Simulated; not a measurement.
All-electron atom: Po in [Hg] 6p4.

Method: scalar-relativistic Kohn-Sham, BLYP, spin-polarised, spherical densities, finite nucleus; open shells are filled with parallel spins first (spin-orbit coupling, left out, can overturn this in heavy ions); Fermi nuclear charge, rms radius 5.5628 fm; computed with a radial shooting solver on a logarithmic mesh with Libxc functionals.

Energy parts (eV):
total: -603727.02
kinetic: 686718.95
electron-nucleus: -1510429.96
Hartree: 230971.72
exchange-correlation: -10987.72

Orbitals (lengths in bohr, moments of r in powers of bohr; r(90%) holds 90 % of the orbital's charge):
orbital  occ.  eigenvalue (eV)       <r^4>  r(90%)      <r^2>
1s up       1        -93218.77   3.136e-07  0.0285  0.0003356
1s down     1        -93218.74   3.136e-07  0.0285  0.0003356
2s up       1        -16825.97  0.00004478   0.102   0.005075
2s down     1        -16825.95  0.00004478   0.102   0.005075
2p up       3        -14359.39  0.00003775  0.0974   0.004358
2p down     3        -14359.37  0.00003775  0.0974   0.004358
3s up       1        -4083.386    0.001599   0.248    0.03258
3s down     1        -4083.369    0.001599   0.248    0.03258
3p up       3        -3380.809    0.001804   0.256    0.03395
3p down     3        -3380.789    0.001804   0.256    0.03395
3d up       5        -2684.283    0.001385   0.240    0.02814
3d down     5        -2684.265    0.001385   0.240    0.02814
4s up       1        -949.1212     0.03434   0.530     0.1546
4s down     1        -949.0907     0.03434   0.530     0.1546
4p up       3        -718.8653     0.04635   0.572     0.1776
4p down     3        -718.8331     0.04635   0.572     0.1776
4d up       5        -458.5746     0.06131   0.616     0.1979
4d down     5        -458.5386     0.06130   0.616     0.1979
4f up       7        -172.8240     0.09151   0.677     0.2191
4f down     7        -172.7834     0.09148   0.677     0.2191
5s up       1        -171.5245      0.7675    1.15     0.7330
5s down     1        -171.4381      0.7671    1.15     0.7330
5p up       3        -105.9042       1.343    1.32     0.9549
5p down     3        -105.8200       1.338    1.32     0.9539
5d up       5         -33.0006       4.261    1.76      1.602
5d down     5         -32.8058       4.151    1.75      1.586
6s up       1         -17.1149       35.11    3.00      4.786
6s down     1         -16.2428       34.96    2.99      4.753
6p up       3          -5.8609       140.0    4.23      9.095
6p down     1          -4.9337       163.7    4.39      9.635

The highest occupied level is 6p down at -4.934 eV. Spin moment in Bohr magnetons: 2. Summed over all electrons, <r^2> = 76.60 bohr^2, which gives a Langevin (diamagnetic) susceptibility term of -60.7 x 10^-6 cm^3/mol. The electron density at the nucleus is 3.489e+06 e/bohr^3 (large components only). For comparison, the ionisation energy in NIST's Atomic Spectra Database is 8.418 eV (measured). In exact Kohn-Sham theory the highest level is minus the ionisation energy, but local and semilocal functionals leave it too shallow, through self-interaction and a potential that decays too fast; potentials with the right tail come closer. The spin density at the nucleus is -9.038 e/bohr^3 (1s -0.671, 2s 0.228, 3s 0.237, 4s 0.119, 5s 0.583, 6s -9.534). The density falls to 0.001 e/bohr^3 at r = 4.74 bohr.

Cost: the calculation behind this took 0.43 s on one thread (processor not recorded).
